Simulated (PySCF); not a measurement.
Predicted microwave data (PySCF 2.14.0, PBE0-D3(BJ)/def2-SVP geometry optimisation, gas phase) for one isomer of C4H3F3O2:

| Item | Value |
| --- | --- |
| Rotational constants | A = 3343, B = 1052, C = 804.1 MHz |
| Dipole components | \|μa\| = 1.22 D, \|μb\| = 0.54 D, \|μc\| = 0.00 D |
| Inertial defect | -3.23 u·Å² |
| κ | -0.80 |

Question: Which candidate fits, each taken in the one conformer that was computed?
A. `[CH3:1][O:2][C:3](=[O:4])[C:5]([F:6])=[C:7]([F:8])[F:9]` with C1–O2–C3–O4 0°, O2–C3–C5–F6 -1°
B. `O=C1CO[C@@H]1C(F)(F)F`

Answer: A. It is COC(=O)C(F)=C(F)F, an asymmetric top, point group Cs. The candidates at the same level (rigid rotor, commonest isotopes):

| SMILES | A (MHz) | B (MHz) | C (MHz) | μa (D) | μb (D) | μc (D) | Δ (u·Å²) | point group | rotor |
| --- | --- | --- | --- | --- | --- | --- | --- | --- | --- |
| COC(=O)C(F)=C(F)F | 3343 | 1052 | 804.1 | 1.22 | 0.54 | 0.00 | -3.23 | Cs | asymmetric top |
| O=C1CO[C@@H]1C(F)(F)F | 2707 | 1434 | 1160 | 1.50 | 1.11 | 0.52 | -103.33 | C1 | asymmetric top |

`O=C1CO[C@@H]1C(F)(F)F` has C 44 % too high. In the right answer the mirror of this Cs structure is the ab plane, so μc vanishes by symmetry (the 0.03 D computed is a residue). No structure here is proved a minimum.

Timing: of two timed runs behind this (PBE0-D3(BJ)/def2-SVP geometry optimisation; inputs of 12 atoms), the shorter needed 69 s of wall time and the longer 74 s, on one thread (processor not recorded).
